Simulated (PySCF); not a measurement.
**Working with the constants of BeAt**

UHF-CCSD(T) constants of BeAt, ²Σ⁺ (doublet), unpaired electrons σ ↑ (basis Be def2-SVPD, At def2-SVPD with ECP60; scalar-relativistic core potentials; PySCF 2.14; masses 9.0122 and 209.9871 u):

```
ωe              : 530.4 cm⁻¹
ωexe            : 2.88 cm⁻¹
Be              : 0.35695 cm⁻¹
αe              : 0.00279 cm⁻¹
D (centrifugal) : 6.47e-07 cm⁻¹
De to Be + At   : 1.79 eV
```

(1) Give the vibrational terms G(v) and spacings up to v = 6.

(2) How well does the Morse estimate ωe²/(4ωexe) reproduce De, and what is D0?

Correlated steps freeze 4 core orbitals. Correlated levels converge slowly with the basis: in double zeta they bind strong bonds too weakly, by up to about 1 eV, and carry superposition errors of some tenths. These are scalar-relativistic numbers at best; spin–orbit coupling would shift them, the dissociation energy most. The state is the lowest determinant that a PBE0 search found; another state may lie lower at other levels.

Results:

(1) G(v) = ωe(v+½) − ωexe(v+½)².

```json
{"v": "0", "G(v) (cm⁻¹)": "264.5", "G(v) − G(v−1)": "", "Bv (cm⁻¹)": "0.3556"}
{"v": "1", "G(v) (cm⁻¹)": "789.1", "G(v) − G(v−1)": "524.6", "Bv (cm⁻¹)": "0.3528"}
{"v": "2", "G(v) (cm⁻¹)": "1308.0", "G(v) − G(v−1)": "518.9", "Bv (cm⁻¹)": "0.3500"}
{"v": "3", "G(v) (cm⁻¹)": "1821.1", "G(v) − G(v−1)": "513.1", "Bv (cm⁻¹)": "0.3472"}
{"v": "4", "G(v) (cm⁻¹)": "2328.5", "G(v) − G(v−1)": "507.4", "Bv (cm⁻¹)": "0.3444"}
{"v": "5", "G(v) (cm⁻¹)": "2830.1", "G(v) − G(v−1)": "501.6", "Bv (cm⁻¹)": "0.3416"}
{"v": "6", "G(v) (cm⁻¹)": "3325.9", "G(v) − G(v−1)": "495.8", "Bv (cm⁻¹)": "0.3388"}
```

(2) It gives 3.03 eV, 169 % of the computed De. D0 = De − G(0) = 1.79 − 0.03 = 1.76 eV.
